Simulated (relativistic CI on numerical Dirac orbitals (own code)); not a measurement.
## Forbidden lines of Og¹¹⁶⁺

Computed by Dirac-Coulomb-Breit CI, KLI orbitals optimised for each configuration, model QED, unscaled Slater integrals (own radial code, finite nucleus).

CI space: 1s², 1s2s, 1s2p, 1s3s, 1s3p, 1s3d, 1s4s, 1s4p, 1s4d, 1s4f, 1s5s, 1s5p, 1s5d, 1s5f, 1s5g, 1s6s, 1s6p, 1s6d, 2s². Levels of other configurations are missing.

| λ vac (Å) | Lower | Upper | Type | A (s⁻¹) | log gf |
| --- | --- | --- | --- | --- | --- |
| 0.0521 | 1s² ¹S0 [1] | 1s6d ¹D2 [59] | E2 | 1.59e+14 | -3.49 |
| 0.0522 | 1s² ¹S0 [1] | 1s6d ³D2 [55] | E2 | 1.61e+14 | -3.48 |
| 0.0522 | 1s² ¹S0 [1] | 1s6p ³P°2 [54] | M2 | 8.16e+13 | -3.78 |
| 0.0523 | 1s² ¹S0 [1] | 1s6s ³S1 [52] | M1 | 1.16e+14 | -3.85 |
| 0.0526 | 1s² ¹S0 [1] | 1s5d ¹D2 [43] | E2 | 2.59e+14 | -3.27 |
| 0.0527 | 1s² ¹S0 [1] | 1s5p ³P°2 [37] | M2 | 1.41e+14 | -3.53 |
| 0.0527 | 1s² ¹S0 [1] | 1s5d ³D2 [36] | E2 | 2.67e+14 | -3.26 |
| 0.0529 | 1s² ¹S0 [1] | 1s5s ³S1 [34] | M1 | 2.03e+14 | -3.59 |
| 0.0536 | 1s² ¹S0 [1] | 1s4d ¹D2 [29] | E2 | 4.50e+14 | -3.01 |
| 0.0537 | 1s² ¹S0 [1] | 1s4p ³P°2 [23] | M2 | 2.72e+14 | -3.23 |
| 0.0537 | 1s² ¹S0 [1] | 1s4d ³D2 [22] | E2 | 4.73e+14 | -2.99 |
| 0.0542 | 1s² ¹S0 [1] | 1s4s ³S1 [19] | M1 | 4.00e+14 | -3.28 |
| 0.0558 | 1s² ¹S0 [1] | 1s3d ¹D2 [17] | E2 | 7.74e+14 | -2.74 |
| 0.0561 | 1s² ¹S0 [1] | 1s3p ³P°2 [13] | M2 | 6.17e+14 | -2.84 |
| 0.0561 | 1s² ¹S0 [1] | 1s3d ³D2 [12] | E2 | 8.48e+14 | -2.70 |
| 0.0573 | 1s² ¹S0 [1] | 1s3s ³S1 [9] | M1 | 9.23e+14 | -2.87 |
| 0.0638 | 1s² ¹S0 [1] | 1s2p ³P°2 [6] | M2 | 1.72e+15 | -2.28 |
| 0.0697 | 1s² ¹S0 [1] | 1s2s ³S1 [3] | M1 | 2.40e+15 | -2.28 |
| 0.2144 | 1s2p ³P°1 [2] | 1s5f ³F°3 [40] | E2 | 7.15e+13 | -2.46 |
| 0.2158 | 1s2p ³P°0 [4] | 1s5f ³F°2 [42] | E2 | 4.24e+13 | -2.83 |
| 0.2316 | 1s2p ³P°1 [2] | 1s4f ³F°3 [26] | E2 | 9.72e+13 | -2.26 |
| 0.2326 | 1s2s ³S1 [3] | 1s4d ³D3 [27] | E2 | 1.18e+14 | -2.17 |
| 0.2810 | 1s2s ³S1 [3] | 1s3d ³D3 [16] | E2 | 3.79e+14 | -1.50 |
| 0.2871 | 1s2s ³S1 [3] | 1s3d ³D1 [14] | E2 | 3.76e+14 | -1.86 |
| 0.2999 | 1s2p ³P°2 [6] | 1s5f ³F°4 [45] | E2 | 9.02e+13 | -1.96 |
| 0.3005 | 1s2p ¹P°1 [7] | 1s5f ¹F°3 [47] | E2 | 7.71e+13 | -2.14 |
| 0.3339 | 1s2p ³P°2 [6] | 1s4f ³F°4 [30] | E2 | 1.33e+14 | -1.70 |
| 0.3346 | 1s2p ¹P°1 [7] | 1s4f ¹F°3 [31] | E2 | 1.13e+14 | -1.88 |
| 0.8530 | 1s3d ³D2 [12] | 1s5g ³G4 [44] | E2 | 2.62e+13 | -1.59 |
| 0.8540 | 1s3d ³D1 [14] | 1s5g ³G3 [46] | E2 | 2.25e+13 | -1.76 |
| 0.9098 | 1s3d ³D3 [16] | 1s5g ³G5 [48] | E2 | 2.76e+13 | -1.42 |
| 0.9104 | 1s3d ¹D2 [17] | 1s5g ¹G4 [49] | E2 | 2.56e+13 | -1.54 |
| 32.234 | 1s2p ³P°1 [2] | 1s2p ³P°0 [4] | M1 | 4.54e+08 | -4.15 |

Terms are leading LS components. Brackets give the number of a level in order of energy, since labels repeat. The list gives strong lines, with weight on those to low levels, among the lowest 59 of 60 levels, so that lines to higher ones, which can be the strongest, are missing. Levels whose partners in the same complex of configurations lie outside the list can be far off, and so can their lines. Rates are taken at the computed energies, electric ones in the length gauge.

At this charge energies of transitions that change n are usually good to better than 1 %, and those within a shell (Δn = 0) to a few per cent.

LS names give the leading component of a level, which can be under half, so a name can repeat, a term be missing and a line seem to break the LS rules.

Run time: a run of the calculation behind this took 3 s of wall time on one thread (processor not recorded).
